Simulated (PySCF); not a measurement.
U³⁺ (uranium, charge +3) across methods

[Rn] 5f3, one real determinant. Computed with PySCF 2.14 in cc-pVDZ-X2C (9s8p6d4f1g, 100 functions), with scalar relativity by spin-free X2C-1e.

| method | E (hartree) | mean ε 6p α (eV) | mean ε 6p β (eV) | mean ε 5f α (eV) | Σ⟨r²⟩ (bohr²) | ⟨S²⟩ |
| --- | --- | --- | --- | --- | --- | --- |
| r2SCAN | -27981.80 | -46.665 | -45.372 | -27.070 | 51.90 | 3.752 |
| LDA | -27966.17 | -46.412 | -45.171 | -26.652 | 51.96 | 3.751 |
| UHF | -27974.30707 | -52.253 | -50.127 | -32.874 | 51.95 | 3.753 |
| PBE | -27982.41 | -46.179 | -44.857 | -26.684 | 51.97 | 3.751 |
| PBE0 | -27981.79 | -47.984 | -46.523 | -28.465 | 51.87 | 3.751 |

⟨L²⟩ = 34.01 against 42 for a pure I term, so this real determinant mixes terms. Spin-orbit coupling, absent here, splits the open shell strongly.
